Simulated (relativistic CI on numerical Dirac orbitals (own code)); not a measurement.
# Sg40+: sensitivity of the levels to the model

Base calculation: Dirac-Coulomb-Breit CI, KLI orbitals optimised for each configuration, model QED (radiative potential, 1s self-energy scaled to tabulated hydrogen-like ionisation energies), unscaled Slater integrals.

Configuration list (outside the closed core [Kr] 4d10): 4f14 5s2 5p4, 4f14 5s 5p5, 4f14 5s2 5p3 5d, 4f14 5p6, 4f14 5s2 5p3 5f, 4f14 5s 5p4 5d, 4f14 5s2 5p3 5g, 4f14 5s 5p4 5f, 4f14 5s2 5p2 5d 5f, 4f14 5s 5p4 5g, 4f13 5s2 5p5, 4f14 5p5 5d, 4f14 5s2 5p3 6s, 4f14 5s 5p3 5d2, 4f14 5s2 5p3 6p, 4f14 5p5 5f, 4f14 5s2 5p2 5f 6s, 4f14 5p5 6s, 4f14 5s 5p3 5d 6s, 4f14 5s 5p4 6s, 4f14 5s2 5p3 6d, 4f13 5s2 5p4 5d, 4f14 5s2 5p2 5d2, 4f14 5s2 5p 5d3, 4f14 5s2 5p 5d2 5f, 4f14 5s 5p2 5d3, 4f14 5s2 5p 5d2 5g, 4f14 5s 5p2 5d2 5f, 4f14 5p4 5d2, 4f14 5p3 5d3, 4f14 5p3 5d2 5f, 4f14 5p3 5d2 5g, 4f14 5s2 5p2 6s2, 4f14 5s2 5p 5d 6s2, 4f14 5s2 5p 5f 6s2, 4f14 5s 5p2 5d 6s2, 4f14 5s2 5p 5g 6s2, 4f14 5s 5p2 5f 6s2. Double excitations out of closed p, d and f shells are left out; levels of such configurations are missing from the list, as are those of other unlisted configurations, and high levels can miss mixing partners. These lack a partner that the ground configuration has and come out too high: 4f13 5s2 5p4 5d, 4f14 5s 5p4 5g, 4f14 5s2 5p3 6s, 4f14 5s2 5p3 6p, 4f14 5s 5p4 6s.

Variants: (1) P86 correlation estimate; (2) Breit term removed. Shifts of the energy above 4f14 5s2 5p4 3P_2, in eV, for the lowest level and the first level of each name with at least 55 % of one term (blank where a level changes its place among those of its configuration and J or its character, or is not in the variant):

| Level | Base | Δ(1) | Δ(2) |
| --- | --- | --- | --- |
| 4f14 5s2 5p4 3P_2 | 0.000 | 0.000 | 0.000 |
| 4f14 5s2 5p4 1S_0 | 7.504 | 0.000 | -0.014 |
| 4f14 5s2 5p3 5d 3P°_0 | 149.453 | +0.209 | +0.279 |
| 4f14 5s2 5p4 3P_1 | 178.913 | +0.001 | +1.781 |
| 4f14 5s2 5p4 1D_2 | 182.338 | +0.001 | +1.802 |
| 4f14 5s 5p5 3P°_2 | 280.344 | +0.124 | +0.561 |
| 4f14 5s2 5p2 5d2 3P_0 | 306.318 | +0.399 | +0.602 |
| 4f14 5s2 5p3 5d 3G°_5 | 359.218 | +0.211 | +2.700 |
| 4f14 5s2 5p4 3P_0 | 364.172 | +0.003 | +3.558 |
| 4f14 5s2 5p3 5f 3D_1 | 371.907 | +0.358 | +1.096 |
| 4f14 5s 5p4 5d 3D_1 | 434.169 | +0.310 | +0.914 |
| 4f14 5s 5p4 5d 3P_0 | 437.805 | +0.310 | +0.973 |

At this charge energies of transitions that change n are usually good to better than 1 %, and those within a shell (Δn = 0) to a few per cent.

Ionisation energy from the two ground configurations alone: base 1538.09 eV; P86 correlation estimate 1539.76 eV; Breit term removed 1539.72 eV.

LS names give the leading component of a level, which can be under half, so a name can repeat, a term be missing and a line seem to break the LS rules.

Cost: 3 timed runs behind this needed 16 to 20 s of wall time each, on one thread of Arm Neoverse V2. The hosts were shared with other jobs, which can slow a run.
